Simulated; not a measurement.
Results of a calculation; reference values are marked as such.
Species: the lawrencium ion Lr2+. Configuration: [Rn] 5f14 7s1 (the NIST ground configuration). Level of theory: non-relativistic Kohn-Sham, BLYP, spin-unpolarised, spherical densities, point nucleus; relativity is left out, which matters for an element this heavy (a radial shooting solver on a logarithmic mesh with Libxc functionals).

Normalised radial functions P(r) = r R(r), r in bohr:

| r | 6s | 6p | 7s |
|---|---|---|---|
| 0.001081 | 0.0384 | 0.0012 | 0.0147 |
| 0.001477 | 0.0503 | 0.0022 | 0.0192 |
| 0.002034 | 0.0652 | 0.0041 | 0.0249 |
| 0.002801 | 0.0824 | 0.0074 | 0.0315 |
| 0.003857 | 0.1005 | 0.0133 | 0.0384 |
| 0.005312 | 0.1159 | 0.0233 | 0.0443 |
| 0.007257 | 0.1225 | 0.0392 | 0.0468 |
| 0.009994 | 0.1112 | 0.0641 | 0.0425 |
| 0.01376 | 0.0706 | 0.0986 | 0.0269 |
| 0.01895 | -0.0061 | 0.1386 | -0.0024 |
| 0.0261 | -0.1075 | 0.1690 | -0.0410 |
| 0.03566 | -0.1866 | 0.1603 | -0.0712 |
| 0.04911 | -0.1711 | 0.0769 | -0.0653 |
| 0.06762 | -0.0061 | -0.0829 | -0.0022 |
| 0.09313 | 0.2191 | -0.2253 | 0.0837 |
| 0.1282 | 0.2418 | -0.1747 | 0.0920 |
| 0.1752 | -0.0718 | 0.1074 | -0.0282 |
| 0.2413 | -0.3749 | 0.3299 | -0.1428 |
| 0.3323 | -0.1055 | 0.0893 | -0.0365 |
| 0.4576 | 0.4629 | -0.3938 | 0.1783 |
| 0.6302 | 0.3747 | -0.3770 | 0.1267 |
| 0.8678 | -0.4263 | 0.2702 | -0.1876 |
| 1.186 | -0.9809 | 0.8420 | -0.3244 |
| 1.633 | -0.8540 | 0.8825 | -0.0558 |
| 2.248 | -0.4079 | 0.5314 | 0.3983 |
| 3.096 | -0.1074 | 0.1919 | 0.6352 |
| 4.264 | -0.0137 | 0.0377 | 0.4977 |
| 5.825 | -0.0007 | 0.0036 | 0.2161 |
| 8.022 | 0.0000 | 0.0001 | 0.0442 |
| 11.05 | 0.0000 | 0.0000 | 0.0035 |

6s: eigenvalue -60.569 eV, 5 radial nodes at r = 0.0186, 0.0682, 0.166, 0.352, 0.742 bohr, <r> = 1.44 bohr, 90 % of the charge inside 2.04 bohr. 6p: eigenvalue -42.571 eV, 4 radial nodes at r = 0.0580, 0.158, 0.352, 0.773 bohr, <r> = 1.61 bohr, 90 % of the charge inside 2.32 bohr. 7s: eigenvalue -15.335 eV, 6 radial nodes at r = 0.0186, 0.0682, 0.165, 0.350, 0.724, 1.70 bohr, <r> = 3.52 bohr, 90 % of the charge inside 5.00 bohr.

Timing: the calculation behind this took 0.19 s (wall time) on one thread (processor not recorded).
